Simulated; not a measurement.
The numbers below are computed, except where a source is named.
Bk XXXIX, 59 electrons, occupied as [Kr] 4d9 4f13 5d1 (not the ground configuration). Code: a radial shooting solver on a logarithmic mesh with Libxc functionals. Model: Dirac Kohn-Sham, PBE, spin-unpolarised, spherical densities, finite nucleus; open shells fill j = l - 1/2 first; Fermi nuclear charge, rms radius 5.82 fm (estimated from 0.836 A^(1/3) + 0.57 fm).

Unscreened Slater integrals over Kohn-Sham orbitals (cm^-1). Large and small components are both included. Empty in this configuration: 5d5/2.

F0(5d3/2,5d3/2): 323200
F2(5d3/2,5d3/2): 169080
F0(5d3/2,4f7/2): 398070
F2(5d3/2,4f7/2): 129900
G3(5d3/2,4f7/2): 40525
G5(5d3/2,4f7/2): 34720
F0(5d3/2,4f5/2): 399270
F2(5d3/2,4f5/2): 128700
G1(5d3/2,4f5/2): 36851
G3(5d3/2,4f5/2): 40403
F0(5d3/2,4d5/2): 394250
F2(5d3/2,4d5/2): 134550
G2(5d3/2,4d5/2): 41106
G4(5d3/2,4d5/2): 35965
F0(5d3/2,5d5/2): 319810
F2(5d3/2,5d5/2): 167230
G2(5d3/2,5d5/2): 166440
G4(5d3/2,5d5/2): 115740
F0(4f7/2,4f7/2): 652520
F2(4f7/2,4f7/2): 344680
F4(4f7/2,4f7/2): 224660
F6(4f7/2,4f7/2): 164270
F0(4f7/2,4f5/2): 657220
F2(4f7/2,4f5/2): 346450
F4(4f7/2,4f5/2): 225640
G2(4f7/2,4f5/2): 342450
G4(4f7/2,4f5/2): 223150
G6(4f7/2,4f5/2): 163160
F0(4f7/2,4d5/2): 625940
F2(4f7/2,4d5/2): 311840
F4(4f7/2,4d5/2): 202350
G1(4f7/2,4d5/2): 326010
G3(4f7/2,4d5/2): 222470
G5(4f7/2,4d5/2): 162680
F0(4f7/2,5d5/2): 391630
F2(4f7/2,5d5/2): 125910
F4(4f7/2,5d5/2): 65522
G1(4f7/2,5d5/2): 35583
G3(4f7/2,5d5/2): 39194
G5(4f7/2,5d5/2): 33642
F0(4f5/2,4f5/2): 662060
F2(4f5/2,4f5/2): 348400
F4(4f5/2,4f5/2): 226770
F0(4f5/2,4d5/2): 629970
F2(4f5/2,4d5/2): 311890
F4(4f5/2,4d5/2): 201760
G1(4f5/2,4d5/2): 322120
G3(4f5/2,4d5/2): 219950
G5(4f5/2,4d5/2): 160870
F0(4f5/2,5d5/2): 392790
F2(4f5/2,5d5/2): 124740
F4(4f5/2,5d5/2): 64684
G1(4f5/2,5d5/2): 35231
G3(4f5/2,5d5/2): 38613
G5(4f5/2,5d5/2): 33094
F0(4d5/2,4d5/2): 612050
F2(4d5/2,4d5/2): 311900
F4(4d5/2,4d5/2): 211460
F0(4d5/2,5d5/2): 387910
F2(4d5/2,5d5/2): 130550
F4(4d5/2,5d5/2): 68620
G0(4d5/2,5d5/2): 32821
G2(4d5/2,5d5/2): 41059
G4(4d5/2,5d5/2): 35550
F0(5d5/2,5d5/2): 316590
F2(5d5/2,5d5/2): 165740
F4(5d5/2,5d5/2): 115210

The calculation behind this needed 0.17 s on one thread (processor not recorded).
